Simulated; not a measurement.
Input (wB97X-V/def2-TZVP):

Input:
```yaml
crystal:
  periodic: [false, false, false]
  atoms:
    - {symbol: B, position_ang: [-0.00000000, -0.00000000, -1.79722629]}
    - {symbol: I, position_ang: [0.00000000, 0.00000000, 0.16954965]}
basis:
  gaussian:
    orbitals: def2-TZVP
hamiltonian:
  xc: {name: wB97X-V}
total_charge: 1
magnetization: {spin_polarized: true, initial_magnetization: 1}
relax: {f_tol: 0.003, max_steps: 100}
```

Output:

```
Functional definition: wB97X-V
integrals: 0.02 GiB planned
558 factors; their error is unknown
integrals: 0.06 GiB planned
138 factors; integrals over basis functions are off by at most 2.5e-5 eV
mean field: 0.35 GiB planned
mean field evaluation 1: about -8763.6467 eV, gradient 1.4e1 eV
mean field evaluation 2: about -8764.1012 eV, gradient 1.3e1 eV
mean field evaluation 4: about -8764.9772 eV, gradient 1.2e0 eV
mean field evaluation 8: about -8765.0128 eV, gradient 6.3e-2 eV
mean field evaluation 16: about -8765.1965 eV, gradient 6.4e-4 eV
mean field -8765.19651848 eV, -322.1150307905 hartree, gradient 4.9e-5 eV, S^2 0.758317; 0 other end points of the search recorded, 0 dependent functions left out
the calculation of the forces begins
reference -8765.19651784 eV, -322.1150307670 hartree; 15, 14 occupied and 66, 67 virtual orbitals, 558 factors
relax step   1: F+E_penalty+E_count = -8765.19651848 eV  Δ(F+E_penalty+E_count) = +0.000e0 eV  max|allowed force component| = 2.493e-1 eV/Å  Δτ_max = 0.0000 Å  (36 SCF iters, accepted)
these checks for a lower state are left out or cut short: starts, cluster_reference, orbital_swaps, neighbouring_geometries, increment
integrals: 0.02 GiB planned
558 factors; their error is unknown
integrals: 0.06 GiB planned
138 factors; integrals over basis functions are off by at most 2.5e-5 eV
mean field: 0.35 GiB planned
mean field -8765.19787555 eV, -322.1150806618 hartree, gradient 9.8e-6 eV, S^2 0.758293; 0 other end points of the search recorded, 0 dependent functions left out
the calculation of the forces begins
reference -8765.19787491 eV, -322.1150806385 hartree; 15, 14 occupied and 66, 67 virtual orbitals, 558 factors
relax step   2: F+E_penalty+E_count = -8765.19787555 eV  Δ(F+E_penalty+E_count) = -1.357e-3 eV  max|allowed force component| = 2.271e-3 eV/Å  Δτ_max = 0.0053 Å  (43 SCF iters, accepted)
integrals: 0.02 GiB planned
558 factors; their error is unknown
integrals: 0.06 GiB planned
138 factors; integrals over basis functions are off by at most 2.5e-5 eV
mean field: 0.35 GiB planned
mean field evaluation 32: about -8765.1979 eV, gradient 1.6e-4 eV
mean field -8765.19787555 eV, -322.1150806618 hartree, gradient 2.5e-5 eV, S^2 0.758293; 1 other end points of the search recorded, 0 dependent functions left out
the calculation of the forces begins
reference -8765.19787491 eV, -322.1150806385 hartree; 15, 14 occupied and 66, 67 virtual orbitals, 558 factors
Total energy: -8765.19787491 eV, -322.1150806385 hartree
Atom 0 at    -0.000000     0.000000    -1.791878 Å, force     0.000000     0.000000     0.002271 eV/Å
Atom 1 at     0.000000    -0.000000     0.164201 Å, force     0.000000    -0.000000    -0.002271 eV/Å
Dipole moment:     0.000000     0.000000    -0.614293 e Å
```
